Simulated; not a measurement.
All-electron atom: the bohrium ion Bh5+ in [Rn] 5f14 6d2.

All-electron calculation, Dirac Kohn-Sham, PBE, spin-unpolarised, spherical densities, finite nucleus; open shells are shared between the two j in proportion to 2j + 1; Fermi nuclear charge, rms radius 5.97 fm (estimated from 0.836 A^(1/3) + 0.57 fm). Program: a radial shooting solver on a logarithmic mesh with Libxc functionals.

Energy parts (eV):
| part | energy |
|---|---|
| total | -1137097.28 |
| kinetic | 1547149.84 |
| electron-nucleus | -3073131.88 |
| Hartree | 406270.59 |
| exchange-correlation | -17385.83 |

Orbitals (lengths in bohr, moments of r in powers of bohr; <r^-3> diverges for s and p1/2; r(90%) holds 90 % of the orbital's charge):
[
 {"orbital": "1s1/2", "occ.": "2", "eigenvalue (eV)": "-169303.4", "<r^-3>": "-", "<1/r>": "166.1", "r(90%)": "0.0202", "small-component weight": "1.83e-01"},
 {"orbital": "2s1/2", "occ.": "2", "eigenvalue (eV)": "-33689.42", "<r^-3>": "-", "<1/r>": "43.79", "r(90%)": "0.0706", "small-component weight": "4.47e-02"},
 {"orbital": "2p1/2", "occ.": "2", "eigenvalue (eV)": "-32749.28", "<r^-3>": "-", "<1/r>": "44.12", "r(90%)": "0.0600", "small-component weight": "4.52e-02"},
 {"orbital": "2p3/2", "occ.": "4", "eigenvalue (eV)": "-24358.81", "<r^-3>": "62090", "<1/r>": "27.22", "r(90%)": "0.0767", "small-component weight": "3.52e-02"},
 {"orbital": "3s1/2", "occ.": "2", "eigenvalue (eV)": "-8942.825", "<r^-3>": "-", "<1/r>": "15.53", "r(90%)": "0.172", "small-component weight": "1.56e-02"},
 {"orbital": "3p1/2", "occ.": "2", "eigenvalue (eV)": "-8490.713", "<r^-3>": "-", "<1/r>": "15.52", "r(90%)": "0.164", "small-component weight": "1.57e-02"},
 {"orbital": "3p3/2", "occ.": "4", "eigenvalue (eV)": "-6483.551", "<r^-3>": "16500", "<1/r>": "11.02", "r(90%)": "0.195", "small-component weight": "1.27e-02"},
 {"orbital": "3d3/2", "occ.": "4", "eigenvalue (eV)": "-5774.580", "<r^-3>": "2980", "<1/r>": "10.92", "r(90%)": "0.173", "small-component weight": "1.26e-02"},
 {"orbital": "3d5/2", "occ.": "6", "eigenvalue (eV)": "-5412.263", "<r^-3>": "2063", "<1/r>": "10.19", "r(90%)": "0.181", "small-component weight": "1.20e-02"},
 {"orbital": "4s1/2", "occ.": "2", "eigenvalue (eV)": "-2520.830", "<r^-3>": "-", "<1/r>": "6.637", "r(90%)": "0.357", "small-component weight": "6.00e-03"},
 {"orbital": "4p1/2", "occ.": "2", "eigenvalue (eV)": "-2303.527", "<r^-3>": "-", "<1/r>": "6.548", "r(90%)": "0.355", "small-component weight": "5.92e-03"},
 {"orbital": "4p3/2", "occ.": "4", "eigenvalue (eV)": "-1742.471", "<r^-3>": "4727", "<1/r>": "5.015", "r(90%)": "0.412", "small-component weight": "4.79e-03"},
 {"orbital": "4d3/2", "occ.": "4", "eigenvalue (eV)": "-1402.594", "<r^-3>": "827.4", "<1/r>": "4.846", "r(90%)": "0.411", "small-component weight": "4.56e-03"},
 {"orbital": "4d5/2", "occ.": "6", "eigenvalue (eV)": "-1307.717", "<r^-3>": "553.5", "<1/r>": "4.585", "r(90%)": "0.426", "small-component weight": "4.32e-03"},
 {"orbital": "4f5/2", "occ.": "6", "eigenvalue (eV)": "-860.4366", "<r^-3>": "148.0", "<1/r>": "4.363", "r(90%)": "0.412", "small-component weight": "3.97e-03"},
 {"orbital": "4f7/2", "occ.": "8", "eigenvalue (eV)": "-833.0882", "<r^-3>": "135.3", "<1/r>": "4.265", "r(90%)": "0.419", "small-component weight": "3.87e-03"},
 {"orbital": "5s1/2", "occ.": "2", "eigenvalue (eV)": "-659.5613", "<r^-3>": "-", "<1/r>": "3.047", "r(90%)": "0.700", "small-component weight": "2.20e-03"},
 {"orbital": "5p1/2", "occ.": "2", "eigenvalue (eV)": "-565.3503", "<r^-3>": "-", "<1/r>": "2.941", "r(90%)": "0.721", "small-component weight": "2.09e-03"},
 {"orbital": "5p3/2", "occ.": "4", "eigenvalue (eV)": "-411.1817", "<r^-3>": "1290", "<1/r>": "2.346", "r(90%)": "0.839", "small-component weight": "1.64e-03"},
 {"orbital": "5d3/2", "occ.": "4", "eigenvalue (eV)": "-273.6945", "<r^-3>": "199.6", "<1/r>": "2.134", "r(90%)": "0.917", "small-component weight": "1.40e-03"},
 {"orbital": "5d5/2", "occ.": "6", "eigenvalue (eV)": "-251.3557", "<r^-3>": "130.5", "<1/r>": "2.027", "r(90%)": "0.956", "small-component weight": "1.31e-03"},
 {"orbital": "6s1/2", "occ.": "2", "eigenvalue (eV)": "-152.2442", "<r^-3>": "-", "<1/r>": "1.313", "r(90%)": "1.48", "small-component weight": "5.95e-04"},
 {"orbital": "6p1/2", "occ.": "2", "eigenvalue (eV)": "-120.8280", "<r^-3>": "-", "<1/r>": "1.201", "r(90%)": "1.61", "small-component weight": "5.08e-04"},
 {"orbital": "5f5/2", "occ.": "6", "eigenvalue (eV)": "-93.7367", "<r^-3>": "23.25", "<1/r>": "1.603", "r(90%)": "1.25", "small-component weight": "8.63e-04"},
 {"orbital": "6p3/2", "occ.": "4", "eigenvalue (eV)": "-91.9877", "<r^-3>": "228.8", "<1/r>": "0.9582", "r(90%)": "1.93", "small-component weight": "3.56e-04"},
 {"orbital": "5f7/2", "occ.": "8", "eigenvalue (eV)": "-89.6147", "<r^-3>": "20.75", "<1/r>": "1.560", "r(90%)": "1.28", "small-component weight": "8.25e-04"},
 {"orbital": "6d3/2", "occ.": "0.8", "eigenvalue (eV)": "-55.7790", "<r^-3>": "23.85", "<1/r>": "0.7437", "r(90%)": "2.49", "small-component weight": "2.18e-04"},
 {"orbital": "6d5/2", "occ.": "1.2", "eigenvalue (eV)": "-53.1526", "<r^-3>": "15.34", "<1/r>": "0.7076", "r(90%)": "2.59", "small-component weight": "2.00e-04"}
]

The highest occupied level is 6d5/2 at -53.153 eV. The density falls to 0.001 e/bohr^3 at r = 3.20 bohr. Summed over all electrons, <r^2> = 42.35 bohr^2, which gives a Langevin (diamagnetic) susceptibility term of -33.5 x 10^-6 cm^3/mol. The electron density at the nucleus is 2.244e+07 e/bohr^3. For comparison, the ionisation energy in NIST's Atomic Spectra Database is 62.1 eV (semi-empirical). In exact Kohn-Sham theory the highest level is minus the ionisation energy, but local and semilocal functionals leave it too shallow, through self-interaction and a potential that decays too fast; potentials with the right tail come closer.

Beside tabulated values, note that spin-unpolarised runs miss the spin-polarisation part of the exchange energy of open shells.

Time and hardware: the run behind this took 0.27 s of wall time on one thread (processor not recorded).
